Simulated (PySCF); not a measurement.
## Polarisability and C₆ of Rn³⁺ (radon, charge +3)

[Xe] 4f14 5d10 6s2 6p3, high-spin 4S determinant. Calculation: PySCF 2.14, in aug-cc-pwCVTZ-DK3 (11s10p8d5f1g, 125 functions); scalar relativity by spin-free X2C-1e. Coupled (time-dependent) response in atomic units; α is the mean over directions.

| method | mean α (bohr³) | C₆ (like pair) | S(−4) |
| --- | --- | --- | --- |
| UHF | 11.13 | 81.27 | 19.23 |

S(−4) is the Cauchy moment in α(ω) = α(0) + S(−4) ω² + …

α(iu) at UHF:

```csv
u (hartree),α(iu) (bohr³)
0,11.13
0.0500,11.09
0.100,10.94
0.200,10.42
0.300,9.669
0.500,7.935
0.750,6.037
1.00,4.673
1.50,3.068
2.00,2.214
3.00,1.347
5.00,0.6576
```

A single London oscillator, α(iu) = α/(1 + u²/ω²), gives C₆ = (3/4) ω α². Matching the computed C₆ needs ω = 4 × 81.27 / (3 × 11.13²) = 0.875 hartree.

For an ion, C₆ is the dispersion term alone; charge-induced terms of lower order in 1/R come first.

Spin-orbit coupling, which splits the p, d and f shells strongly at this Z, is absent. Spin-orbit coupling is strong in this species (close to jj coupling), so the high-spin LS determinant is a model state, not a physical level.
